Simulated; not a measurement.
Reaction (formal exchange of groups at the Si–Si bond): `O[SiH2][SiH2]CF` + `[Cl][SnH3]` → `O[SiH2][SnH2][Cl]` + `FC[SiH3]`

Computed with an electronic-structure code on PBE0-D4/def2-TZVP structures; ΔE is electronic, products minus reactants. CCSD(T)/CBS is the MP2 limit (def2-TZVPP, def2-QZVPP) plus CCSD(T) − MP2 in def2-TZVPP, frozen cores. DFT in def2-TZVPP. B3LYP here is the variant with VWN-RPA as its local correlation; programs differ in this. Elements past krypton have def2 core potentials. For Sn outer-core shells are correlated without core-valence functions, which leaves a few kJ/mol of doubt a bond. Each species was taken in one conformer, which may not be the lowest.

`O[SiH2][SiH2]CF`:

Z-matrix (Å, degrees):
```
Si
Si 1 2.351
O 1 1.655 2 112.0
H 1 1.490 2 109.3 3 123.8
H 1 1.485 2 109.8 3 -116.9
C 2 1.903 1 110.7 3 176.8
H 2 1.491 1 110.7 3 -62.0
H 2 1.491 1 111.0 3 58.0
H 3 0.958 1 117.5 2 65.4
F 6 1.392 2 110.2 1 53.8
H 6 1.095 2 111.5 1 173.8
H 6 1.095 2 111.0 1 -66.0
```

`[Cl][SnH3]`:

Z-matrix (Å, degrees):
```
Sn
Cl 1 2.334
H 1 1.700 2 106.1
H 1 1.700 2 106.1 3 -120.0
H 1 1.700 2 106.1 3 120.0
```

`O[SiH2][SnH2][Cl]`:

Z-matrix (Å, degrees):
```
Si
Sn 1 2.578
O 1 1.640 2 104.8
H 1 1.487 2 109.2 3 120.8
H 1 1.483 2 111.9 3 -118.4
Cl 2 2.375 1 95.9 3 -15.4
H 2 1.706 1 119.4 3 94.7
H 2 1.706 1 119.7 3 -125.8
H 3 0.964 1 116.0 2 19.1
```

`FC[SiH3]`:

Z-matrix (Å, degrees):
```
C
Si 1 1.895
F 1 1.391 2 110.4
H 1 1.095 2 111.2 3 120.0
H 1 1.095 2 111.2 3 -120.0
H 2 1.484 1 110.0 3 60.5
H 2 1.484 1 110.0 3 -60.5
H 2 1.488 1 107.8 3 180.0
```

```
             level  ΔE (kJ/mol)  difference from CCSD(T)/CBS
            PBE-D4        -35.4                          4.9
         r2SCAN-D4        -36.1                          4.2
           PBE0-D4        -34.1                          6.2
          B3LYP-D4        -39.1                          1.2
               PBE        -34.1                          6.2
            r2SCAN        -36.1                          4.2
              PBE0        -33.0                          7.3
SCS-MP2/def2-TZVPP        -37.7                          2.6
CCSD(T)/def2-TZVPP        -33.3                          7.0
SCS-MP2/def2-QZVPP        -41.2                         -0.9
       CCSD(T)/CBS        -40.3                            0
```

Largest T1 diagnostic among the species: 0.012.

CCSD(T)/CBS has its own doubt, a few kJ/mol and more with outer-core shells, so smaller differences from it don't rank the levels.

Wall times of runs on species here (5 to 12 atoms): PBE-D4/def2-TZVPP single point (4 runs), 1.1 to 3.1 s each on 2 to 4 threads; PBE0-D4/def2-TZVPP single point (4 runs), 1.1 to 4.1 s each on 2 to 4 threads; r2SCAN-D4/def2-TZVPP single point (4 runs), 1.9 to 6.5 s each on 2 to 4 threads; MP2/def2-QZVPP single point (4 runs), 4.4 to 30 s each on 2 to 4 threads; PBE0-D4/def2-TZVP vibrational analysis (2 runs), 15 to 55 s each on 2 threads; CCSD(T)/def2-TZVPP single point (4 runs), 5.5 s to 4.4 min each on 2 to 4 threads. They ran on Arm Neoverse V1 or Arm Neoverse V2 (where recorded). Some hosts were shared, and the program was a development build.
